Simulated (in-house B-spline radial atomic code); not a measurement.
## Ionising Ra IX (Ra8+) with different functionals

Computed with a radial B-spline atomic code at the basis-set limit: scalar-relativistic (spin-free X2C) Hamiltonian, Fermi nucleus of rms radius 5.7211 fm, spin-polarised at highest spin, spherical fractional occupations for the functionals, and exact exchange of hybrids averaged over the configuration. The ionisation energy is the difference of two self-consistent energies, [Xe] 4f14 5d10 6s2 → [Xe] 4f14 5d10 6s1, without Breit or QED terms; ε is the level of the shell that loses the electron (its least bound occupied spin orbital). There is no spin-orbit coupling in this Hamiltonian.

| method | rung | ΔSCF (eV) | -ε(6s) (eV) |
| --- | --- | --- | --- |
| PBE0 | global hybrid | 127.17 | 122.06 |
| B3LYP | global hybrid | 127.63 | 122.08 |
| TPSSh | global hybrid | 127.00 | 120.94 |
| M06-2X | global hybrid | 127.49 | 124.09 |
| BHandHLYP | global hybrid | ? | ? |
| r2SCAN0 | global hybrid | 126.67 | 122.07 |
| B97-1 | global hybrid | ? | ? |
| HSE06 | range-separated hybrid | 127.17 | 121.65 |
| wB97X | range-separated hybrid | 126.86 | 124.58 |
| CAM-B3LYP | range-separated hybrid | 127.58 | 123.89 |
| LC-wPBE | range-separated hybrid | 127.29 | 125.22 |

Question: What does BHandHLYP give?

Answer: ΔSCF 126.80 eV, and -ε(6s) = 123.40 eV.

Question: What does B97-1 give?

Answer: ΔSCF 127.39 eV, and -ε(6s) = 121.81 eV.

Question: Among the functionals, which spreads more, the ΔSCF values or the orbital energies?

Answer: The orbital energies: ΔSCF values span about 0.96 eV and the orbital energies 4.27 eV; here energy differences depend much less on the functional than eigenvalues do.

Question: How do they compare with the NIST value?

Answer: NIST lists 124 eV ± 2.2 (tabulated theory, ground level to ground level). Errors run from +2.67 to +3.63 eV; all lie within about twice that uncertainty, so the table can't rank the methods.

Time and hardware: 11 timed runs behind this took 0.95 to 4.9 s of wall time each (median 1.3 s), on one thread (processor not recorded).
